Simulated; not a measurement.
Born–Oppenheimer molecular dynamics of BFH$_{5}$NO$_{2}$ (10 atoms, charge 0, multiplicity 1). It starts at the highest image of a converged band. Of that band: The profile has 2 maxima (images 1, 5) with wells between them (image 3): this band takes more than one step, which may be the mechanism or a detour left from its start path. A structure lower than the first end lies on the path between it and the top, so the climb from that side starts below the end, which may itself be a saddle point or a shallow side well. A vibrational analysis at the climbing image gives one clearly imaginary mode, 812i cm⁻¹: a first-order saddle point.

All numbers below come from RKS BLYP-D4/cc-pVDZ.

```json
{
  "ensemble": "NVE (velocity Verlet)",
  "time step": "0.5 fs",
  "steps asked": "200",
  "starting velocities drawn for": "300 K",
  "seed": "9423"
}
```

First frame:

```xyz
10
Properties=species:S:1:pos:R:3
B -0.331 0.249 -0.157
F 0.890 -0.760 -1.250
O 0.033 1.564 -0.446
O -1.628 -0.191 -0.350
H 0.974 -0.997 -0.062
N 0.398 -0.563 0.960
H 0.970 1.612 -0.717
H -2.047 0.322 -1.068
H 0.949 -0.012 1.629
H -0.207 -1.225 1.460
```

**Question.** What does the run give?

**Answer.** All steps were run.

```
steps done                                               : 200
time covered                                             : 100 fs
mean temperature over the second half                    : 398 K
spread of the potential energy over the second half      : 9.7 meV per atom
mean potential energy of the second half above the start : -10.0 meV per atom
```

The conserved energy stayed within 0.2 meV per atom of its start (net change 0.047 meV per atom), so the integration is sound. The kinetic energy rose, since the run started high on the potential surface and went downhill. It ends in pieces (BH4NO2 + FH), so much of that is their flight and rotation, not heat. A run of 0.1 ps of so small a system gives no equilibrium averages. The orbitals stay closed-shell, which can raise the energy where a bond breaks towards radicals; this wasn't checked here.

**Question.** What happens to the structure?

**Answer.** Between its relaxed ends the band would form B1–N6, F2–H5 and break B1–F2, H5–N6. These pairs go: B1–N6 1.56 → 1.46 Å, F2–H5 1.21 → 0.94 Å, B1–F2 1.92 → 3.78 Å, H5–N6 1.25 → 2.80 Å. In the last frame they stand as after the step (other bonds may differ from the relaxed reactants and products). It ends as BH4NO2 + FH. Pairs count as bonded within 1.25 times the sum of covalent radii (0.12 Å more for H–H). The details hang on the random start.

**Question.** How do temperature and energy run in time?

**Answer.** 
| time (fs) | T (K) | potential energy less start (eV) | conserved less start (meV/atom) |
| --- | --- | --- | --- |
| 0.0 | 300 | 0.000 | 0.00 |
| 5.0 | 212 | 0.091 | 0.03 |
| 10.0 | 205 | 0.099 | 0.06 |
| 15.0 | 269 | 0.033 | 0.08 |
| 20.0 | 307 | -0.006 | 0.13 |
| 25.0 | 389 | -0.090 | 0.15 |
| 30.0 | 523 | -0.229 | 0.14 |
| 35.0 | 593 | -0.302 | 0.11 |
| 40.0 | 559 | -0.267 | 0.12 |
| 45.0 | 592 | -0.301 | 0.06 |
| 50.0 | 614 | -0.325 | 0.06 |
| 55.0 | 529 | -0.236 | 0.09 |
| 60.0 | 448 | -0.152 | 0.10 |
| 65.0 | 455 | -0.159 | 0.12 |
| 70.0 | 411 | -0.113 | 0.13 |
| 75.0 | 308 | -0.007 | 0.14 |
| 80.0 | 359 | -0.060 | 0.11 |
| 85.0 | 420 | -0.123 | 0.07 |
| 90.0 | 328 | -0.028 | 0.05 |
| 95.0 | 270 | 0.031 | 0.06 |
| 100.0 | 315 | -0.015 | 0.05 |

The run took 2.4 min on 2 threads of Intel(R) Xeon(R) 6975P-C (Granite Rapids), on a shared host, peak memory 0.15 GiB.
